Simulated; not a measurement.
Reaction (isomerisation): `Cl[C]1=[CH][AlH]1` → `[Cl][Al]1[CH]=[CH]1`

Gas-phase electronic energies from the program, PBE0-D4/def2-TZVP geometries. CCSD(T)/CBS adds triple-zeta CCSD(T) − MP2 to the extrapolated MP2 energy (def2 sets, frozen cores). Functionals use def2-TZVPP.

```json
{"level": "r2SCAN0-D4", "ΔE (kcal/mol)": "-44.0"}
{"level": "B2PLYP", "ΔE (kcal/mol)": "-43.4"}
{"level": "CCSD(T)/def2-TZVPP", "ΔE (kcal/mol)": "-44.3"}
{"level": "HF/CBS(def2)", "ΔE (kcal/mol)": "-47.7"}
```

Task: What does CCSD(T)/CBS give? (An estimate is asked.)

Result: The calculation gave: -44.2 kcal/mol. The listed levels differ from it by 0.2, 0.8, -0.1, -3.5 kcal/mol.

Largest T1 diagnostic among the species: 0.013.

From PBE to PBE0 (25 % exact exchange), in def2-TZVPP and without D4, ΔE moves by −2.7 kcal/mol. At CCSD(T), def2-SVP lies −0.8 kcal/mol from the extrapolated value and def2-TZVPP −0.1 kcal/mol. In def2-TZVPP, CCSD(T) changes the Hartree–Fock value by +3.7 kcal/mol (the triples alone add +1.0 kcal/mol) and MP2 changes it by +3.8 kcal/mol.

CCSD(T)/CBS has its own doubt, a few kJ/mol and more with outer-core shells, so smaller differences from it don't rank the levels.

Wall times of runs on species here (6 atoms): CCSD(T)/def2-SVP single point (2 runs), 1.2 s each; r2SCAN0-D4/def2-TZVPP single point (2 runs), 4.5 to 4.6 s each; PBE0-D4/def2-TZVP relaxation (2 runs), 18 to 21 s each; PBE0-D4/def2-TZVP vibrational analysis (2 runs), 74 to 80 s each. They ran on 2 threads of Arm Neoverse V1. The hosts were shared, and the program was a development build.
